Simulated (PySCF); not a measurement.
**Finite-field polarisability of Sb²⁺ (antimony, charge +2)**

[Kr] 4d10 5s2 5p1, 2P determinant. Calculation: PySCF 2.14, in aug-cc-pVTZ-PP with one added diffuse shell each of d, f type with ECP28MDF (6s5p5d3f, 67 functions); a scalar-relativistic core potential. Frozen: 4s2 4p6 4d10. Energy changes in a uniform field (μhartree):

```tsv
axis	F (au)	HF	MP2	CCSD	CCSD(T)
x	0.0034	-97.839	-96.195	-95.643	-95.612
x	0.0068	-391.394	-384.820	-382.610	-382.484
y	0.0034	-97.640	-96.468	-96.239	-96.245
y	0.0068	-390.688	-386.001	-385.085	-385.105
```

By symmetry the remaining axis equals x.

Question: Derive α along x at CCSD(T) from the two fields.

Answer: With ΔE = −αF²/2 − γF⁴/24, α = −(16 ΔE(F) − ΔE(2F))/(6F²) = 16.54 bohr³.

Question: And the mean polarisability at each level?

Answer: The components xx, yy, zz at CCSD(T) are 16.54, 16.65, 16.54, the third axis being equal by symmetry to one of the two computed. Means: HF 16.91, MP2 16.66, CCSD 16.58, CCSD(T) 16.58 bohr³.
